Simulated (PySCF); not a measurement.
CH3Be (SMILES [Be][CH3]), doublet, geometry from GFN2-xTB (such geometries of metal compounds can be far from the true shape) (the spin is typed, not shown lowest). Base run: B3LYP/def2-SVP (PySCF).

Input for PySCF:
```python
from pyscf import gto, scf, dft

mol = gto.Mole()
mol.atom = '''
    Be   -0.90817674   -0.55777950   -0.75170537
    C     0.30312316    0.18617069    0.25089754
    H     0.87268729   -0.53036653    0.84575680
    H    -0.10734194    0.89666248    0.97090187
    H     1.04862262    0.74779794   -0.31522242
'''
mol.basis = 'def2-svp'
mol.spin = 1
mol.verbose = 4
mol.build()

mf = dft.UKS(mol)
mf.xc = 'b3lyp'
mf.kernel()
```

Each row names what was changed in the base input (with any setting that the change needs).

| change | ΔE vs base (eV) | <S^2> | SCF cycles | dipole (D) |
|---|---|---|---|---|
| base | 0.00 | 0.751 | 9 | 0.34 |
| charge = 0; multiplicity = 4 | (withheld) | (withheld) | 9 | (withheld) |
| charge = 0; multiplicity = 6 | 17.05 | 8.754 | 20 | 7.88 |
| charge = 1; multiplicity = 3; reference = restricted open-shell | 11.54 | 2.000 | 8 | - |
| reference = restricted open-shell | 0.00 | 0.750 | 8 | 0.33 |
| charge = -1; multiplicity = 1 | -0.17 | 0.000 | 8 | - |
| charge = 1; multiplicity = 3 | 11.51 | 2.002 | 9 | - |
| charge = 1; multiplicity = 1 | 8.04 | 0.000 | 8 | - |
| charge = 0; multiplicity = 6; reference = restricted open-shell | 17.08 | 8.750 | 18 | 7.85 |
| charge = 2; multiplicity = 2 | (withheld) | 0.751 | 8 | - |

Some entries are withheld; supply them.


- charge = 0; multiplicity = 4, ΔE vs base (eV): 6.07
- charge = 0; multiplicity = 4, <S^2>: 3.752
- charge = 0; multiplicity = 4, dipole (D): 4.85
- charge = 2; multiplicity = 2, ΔE vs base (eV): 26.49

Open shells are given as the SCF converged; they aren't shown to be the lowest states, and a large step between rows can be another state.

All states are at the same geometry, so the differences are vertical. Another spin state of an ion may lie lower. Anions depend strongly on diffuse functions, and one that lies above the neutral species isn't bound at this level. A row whose <S^2> is well above S(S+1) is a mixture of spin states.
